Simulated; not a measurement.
Reactions of `[F][Ge]([Cl])([Cl])[I]`.

Gas-phase electronic energies from the program, PBE0-D4/def2-TZVP geometries. CBS: MP2 limit from def2 TZ/QZ plus the TZ coupled-cluster correction, frozen cores. This one scheme is used for every species, atoms too. DFT in def2-TZVPP. Open shells (•) are unrestricted, without spin–orbit coupling. Spin–orbit coupling would lower the free atoms: a little for Cl, F; clearly for Ge; strongly for I. def2 core potentials past Kr. For Ge, I outer-core shells are correlated without core-valence functions, so the limit isn't a true one: a few kJ/mol of doubt a bond, and 10 to 20 or more in all where bonds break to atoms. Scalar relativity is left out up to krypton. Each species was taken in one conformer, which may not be the lowest.

```csv
reaction,ωB97M-V (eV),MP2/CBS(def2) (eV),PBE0-D4 (eV),PBE-D4 (eV)
`[F][Ge]([Cl])([Cl])[I]` → `[Cl][Ge][Cl]` + `FI`,3.38,3.79,3.54,3.19
`[F][Ge]([Cl])([Cl])[I]` → `ClI` + `[F][Ge][Cl]`,2.57,2.90,2.75,2.45
`[F][Ge]([Cl])([Cl])[I]` → F• + `[Cl][Ge]([Cl])[I]`•,5.21,5.74,5.04,5.16
`[F][Ge]([Cl])([Cl])[I]` + H–F → `[F][Ge]([F])([Cl])[Cl]` + HI,0.15,0.39,0.28,0.28
`[F][Ge]([Cl])([Cl])[I]` + `N=C=O` → `O=C=[N][Ge]([F])([Cl])[Cl]` + HI,0.35,0.42,0.42,0.49
`[F][Ge]([Cl])([Cl])[I]` + HCl → `[F][Ge]([Cl])([Cl])[Cl]` + HI,0.08,0.21,0.13,0.15
`[F][Ge]([Cl])([Cl])[I]` + H₂ → `[F][GeH]([Cl])[I]` + HCl,0.48,0.57,0.48,0.51
`[F][Ge]([Cl])([Cl])[I]` → 2 Cl• + F• + Ge• + I•,14.69,15.91,14.82,15.27
`[F][Ge]([Cl])([Cl])[I]` + H₂S → `[F][Ge]([SH])([Cl])[Cl]` + HI,0.25,0.34,0.27,0.27
`[F][Ge]([Cl])([Cl])[I]` + HCl → `[Cl][Ge]([Cl])([Cl])[I]` + H–F,-0.07,-0.22,-0.15,-0.12
```

(1) Give the CCSD(T)/CBS values in the same order. (An estimate is asked.)

Largest T1 diagnostic: 0.018, for `N=C=O`.

## Answers

(1) Computed: 3.46, 2.63, 5.38, 0.27, 0.35, 0.14, 0.47, 14.95, 0.29, -0.14 eV.

Wall times of runs on species here (2 to 7 atoms): PBE-D4/def2-TZVPP single point (18 runs), 0.1 to 7 s each on 2 to 4 threads; PBE0-D4/def2-TZVP vibrational analysis (17 runs), 0.15 s to 2.4 min each on 2 to 4 threads, plus one NVIDIA H100 GPU for one of the runs. They ran on various AMD EPYC and Arm Neoverse processors (where recorded). Some hosts and some GPUs were shared, and the program was a development build.
